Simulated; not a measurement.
Reaction: C5H6S (SMILES c1c(scc1)C) → C5H6S (3-methylthiophene, SMILES Cc1ccsc1)
Each species at its own B3LYP-D3(BJ)/def2-TZVP minimum.

Wanted: isomerisation energy (enthalpy at 298 K, B3LYP-D3(BJ) rigid-rotor harmonic-oscillator terms), in kJ/mol. Open shells are spin-unrestricted; no spin-orbit coupling. CBS(X,Y): correlation extrapolated as X^-3, Hartree-Fock from the larger set. The functionals are non-relativistic, so their misses hold any scalar relativity. Double hybrids freeze cores in their MP2 part. 'core' is core correlation in cc-pwCVTZ (1s frozen past Ne), 'X2C' scalar relativity in cc-pVTZ-DK, both at CCSD(T). The restricted determinant of C5H6S (Cc1cccs1, singlet) is unstable towards broken spin symmetry in at least one set run. The restricted determinant of C5H6S (Cc1ccsc1, singlet) is unstable towards broken spin symmetry in at least one set run.

From measured enthalpies of formation at 298 K: -0.2 kcal/mol (CRC Handbook, as tabulated in the package chemicals). The calculations leave out spin-orbit terms.

**Question.** How far off this value is PBE/def2-TZVPD, in which direction, and can the measured value rank it against these levels: r2SCAN/def2-TZVPD, wB97M-V/def2-TZVPD, B2PLYP/def2-TZVPD, CCSD(T)/CBS(cc-pV(T+d)Z,cc-pV(Q+d)Z) + core + X2C?

**Answer.** PBE gives -0.2 kJ/mol, less than 1 kJ/mol above it. Errors of the others, taken from the unrounded measured value: r2SCAN/def2-TZVPD 0.8; wB97M-V/def2-TZVPD 0.5; B2PLYP/def2-TZVPD 0.7; CCSD(T)/CBS(cc-pV(T+d)Z,cc-pV(Q+d)Z) + core + X2C 0.8 kJ/mol. No ranking follows: all these levels agree with the measured value to within 1 kJ/mol, and they differ from each other by only a few tenths of a kJ/mol, less than the uncertainty of measured enthalpies of formation.
